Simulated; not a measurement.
Values are calculated unless marked as measured or tabulated.
Species: Mn II. Configuration: [Ar] 3d5 4f1 (not the ground configuration). Code: a radial shooting solver on a logarithmic mesh with Libxc functionals. Model: scalar-relativistic Kohn-Sham, exchange-only B88, spin-unpolarised, spherical densities, finite nucleus; Fermi nuclear charge, rms radius 3.7057 fm.

Normalised radial functions P(r) = r R(r), r in bohr:

r,2p
0.006795,0.0216
0.01072,0.0502
0.01692,0.1140
0.02669,0.2490
0.04211,0.5102
0.06644,0.9469
0.1048,1.5119
0.1654,1.9287
0.2609,1.7646
0.4117,0.9910
0.6495,0.2726
1.025,0.0261
1.617,0.0005
2.551,0.0000
4.025,0.0000
6.35,0.0000
10.02,0.0000
15.81,0.0000
24.94,0.0000

2p: eigenvalue -643.78 eV, 0 radial nodes, <r> = 0.247 bohr, 90 % of the charge inside 0.405 bohr.

Empty levels of this run are not shown, since the potential may be unsettled where no density lies.

The run behind this took 0.16 s of wall time on one thread (processor not recorded).
